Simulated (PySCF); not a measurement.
Simulated outer-valence photoelectron spectrum of `C=C[SiH](O)O`. Level of theory: EOM-IP-CCSD/aug-cc-pVDZ in PySCF, restricted Hartree–Fock reference, 9 core orbitals frozen, non-relativistic, gas phase, PBE0-D3(BJ)/def2-SVP geometry.

Each root has a Gaussian of 0.4 eV full width with its one-hole share as area; cross sections and vibrations are left out, and the highest printed point is 100.

(ionisation energy (eV), intensity): (9.9, 0), (10.0, 3), (10.1, 10), (10.2, 29), (10.3, 57), (10.4, 82), (10.5, 86), (10.6, 76), (10.7, 73), (10.8, 82), (10.9, 85), (11.0, 67), (11.1, 38), (11.2, 15), (11.3, 4), (11.4, 2), (11.5, 5), (11.6, 18), (11.7, 42), (11.8, 71), (11.9, 89), (12.0, 90), (12.1, 88), (12.2, 94), (12.3, 100), (12.4, 100), (12.5, 99), (12.6, 95), (12.7, 78), (12.8, 48), (12.9, 23), (13.0, 13), (13.1, 20), (13.2, 43), (13.3, 70), (13.4, 82), (13.5, 67), (13.6, 39), (13.7, 17), (13.8, 11), (13.9, 20), (14.0, 44), (14.1, 71), (14.2, 82), (14.3, 67), (14.4, 38), (14.5, 16), (14.6, 4), (14.7, 1), (14.8, 0), (14.9, 0), (15.0, 1), (15.1, 3), (15.2, 12), (15.3, 32), (15.4, 60), (15.5, 80), (15.6, 74), (15.7, 49), (15.8, 23), (15.9, 8), (16.0, 2), (16.1, 0)

Task: Where are the maxima, and how many lines lie under the curve?

Result: 7 maxima, at 10.5, 10.9, 12.0, 12.3, 13.4, 14.2 and 15.5 eV, from 8 lines. At this width some lines have no maximum of their own.

Task: List the lines with their holes.

Result: 
```json
{"E (eV)": "10.45", "leading hole (HF orbital)": "HOMO", "area": "0.96", "Koopmans (eV)": "10.40"}
{"E (eV)": "10.89", "leading hole (HF orbital)": "HOMO-1", "area": "0.95", "Koopmans (eV)": "11.97"}
{"E (eV)": "11.90", "leading hole (HF orbital)": "HOMO-2", "area": "0.95", "Koopmans (eV)": "13.31"}
{"E (eV)": "12.28", "leading hole (HF orbital)": "HOMO-3", "area": "0.95", "Koopmans (eV)": "14.03"}
{"E (eV)": "12.62", "leading hole (HF orbital)": "HOMO-4", "area": "0.94", "Koopmans (eV)": "14.33"}
{"E (eV)": "13.39", "leading hole (HF orbital)": "HOMO-5", "area": "0.94", "Koopmans (eV)": "15.13"}
{"E (eV)": "14.19", "leading hole (HF orbital)": "HOMO-6", "area": "0.95", "Koopmans (eV)": "15.67"}
{"E (eV)": "15.53", "leading hole (HF orbital)": "HOMO-7", "area": "0.93", "Koopmans (eV)": "17.01"}
```

The widest gap, 1.34 eV, lies between 14.19 and 15.53 eV. Only orbitals with −ε under 21 eV, eight at most, were ionised, so the high end of the curve may lack lines.

Shape of the structure used: `[CH2:1]=[CH:2][SiH:3]([OH:4])[OH:5]`: C1–C2–Si3–O4 0°, H–O4–Si3–C2 -90°, H–O5–Si3–C2 -178°.

One conformer stands for the species.

Time and hardware: the PySCF run behind this (11 atoms in its input) took 9.2 min of wall time on one thread of Arm Neoverse V1, with a peak memory of 3.1 GiB. The host was shared with other jobs.
